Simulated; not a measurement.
The numbers below are computed, except where a source is named.
All-electron atom: Yb69+ in 1s1.

Code: a radial shooting solver on a logarithmic mesh with Libxc functionals. Model: scalar-relativistic Kohn-Sham, PBEsol, spin-unpolarised, spherical densities, point nucleus; without spin polarisation the odd electron is poorly described.

Energy parts (Ry):
total: -5258.9200
kinetic: 6116.3357
electron-nucleus: -11386.0179
Hartree: 48.7418
exchange-correlation: -37.9796

Orbitals (lengths in bohr, moments of r in powers of bohr; r(max) is where P^2 peaks):
| orbital | occ. | eigenvalue (Ry) | <r^2> | r(max) |
|---|---|---|---|---|
| 1s | 1 | -5220.600 | 0.0005180 | 0.01229 |
| 2s | 0 | -1316.972 | 0.007204 | 0.06751 |
| 2p | 0 | -1245.674 | 0.005645 | 0.05403 |

The highest occupied level is 1s at -71030 eV. Summed over all electrons, <r^2> = 0.0005180 bohr^2, which gives a Langevin (diamagnetic) susceptibility term of -0.00041 x 10^-6 cm^3/mol. For comparison, the ionisation energy in NIST's Atomic Spectra Database is 71574.6 eV (theoretical). In exact Kohn-Sham theory the highest level is minus the ionisation energy, but local and semilocal functionals leave it too shallow, through self-interaction and a potential that decays too fast; potentials with the right tail come closer.

Cost: the calculation behind this took 0.04 s (wall time) on one thread (processor not recorded).
